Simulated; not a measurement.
The numbers below are computed, except where a source is named.
Po, configuration [Hg] 6p3 6d1 (not the ground configuration). Code: a radial shooting solver on a logarithmic mesh with Libxc functionals. Model: Dirac Kohn-Sham, PBE, spin-unpolarised, spherical densities, finite nucleus; open shells are shared between the two j in proportion to 2j + 1; Fermi nuclear charge, rms radius 5.5628 fm.

Unscreened Slater integrals over Kohn-Sham orbitals (cm^-1). Large and small components are both included.

| integral | value |
|---|---|
| F0(6d5/2,6d5/2) | 24658 |
| F2(6d5/2,6d5/2) | 11725 |
| F4(6d5/2,6d5/2) | 7370.4 |
| F0(6d5/2,6d3/2) | 25221 |
| F2(6d5/2,6d3/2) | 11929 |
| G2(6d5/2,6d3/2) | 11918 |
| G4(6d5/2,6d3/2) | 7480.9 |
| F0(6d5/2,6p3/2) | 33164 |
| F2(6d5/2,6p3/2) | 9370.8 |
| G1(6d5/2,6p3/2) | 7513.7 |
| G3(6d5/2,6p3/2) | 4536.9 |
| F0(6d5/2,6p1/2) | 33489 |
| G3(6d5/2,6p1/2) | 3298.9 |
| F0(6d3/2,6d3/2) | 25832 |
| F2(6d3/2,6d3/2) | 12186 |
| F0(6d3/2,6p3/2) | 34736 |
| F2(6d3/2,6p3/2) | 10450 |
| G1(6d3/2,6p3/2) | 8947.0 |
| G3(6d3/2,6p3/2) | 5384.6 |
| F0(6d3/2,6p1/2) | 35129 |
| G1(6d3/2,6p1/2) | 6537.5 |
| F0(6p3/2,6p3/2) | 71832 |
| F2(6p3/2,6p3/2) | 38649 |
| F0(6p3/2,6p1/2) | 76130 |
| G2(6p3/2,6p1/2) | 39539 |
| F0(6p1/2,6p1/2) | 81568 |

Run time: the calculation behind this needed 0.28 s of wall time on one thread (processor not recorded).
